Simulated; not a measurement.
Ionisation ladder of manganese, from Mn22+ to Mn24+. Each ion is in the ground configuration listed by NIST, and IE = E(next ion) - E(this ion), with E = 0 for the bare nucleus. All-electron calculation, scalar-relativistic Kohn-Sham, PBE, spin-unpolarised, spherical densities, point nucleus; without spin polarisation the odd electron is poorly described. Program: a radial shooting solver on a logarithmic mesh with Libxc functionals.

| species | configuration | E (hartree) | IE, Delta-SCF (eV) | <r> HOMO (bohr) | IE, NIST (eV) | kind | error (eV) |
|---|---|---|---|---|---|---|---|
| Mn22+ | [He] 2s1 | -683.30239 | 1876.8 | 0.250 | 1879.9 | theory | -3.0 |
| Mn23+ | [He] | -614.33039 | 8180.8 | 0.0603 | 8140.8 | theory | +40.0 |
| Mn24+ | 1s1 | -313.69249 | 8536.0 | 0.0595 | 8572.0 | theory | -35.9 |

Reference values: NIST Atomic Spectra Database (exp. = measured, semi-emp. = semi-empirical, theory = theoretical value adopted there). The ionisation energy per charge of the ion left behind rises most, in proportion, at Mn23+ ([He]), from 81.601 to 340.87 eV. Spin polarisation and multiplet splitting are left out, so open shells lie too high by an amount that depends on their filling.

Time and hardware: 3 timed runs behind this took 0.02 to 0.05 s of wall time each, on one thread (processor not recorded).
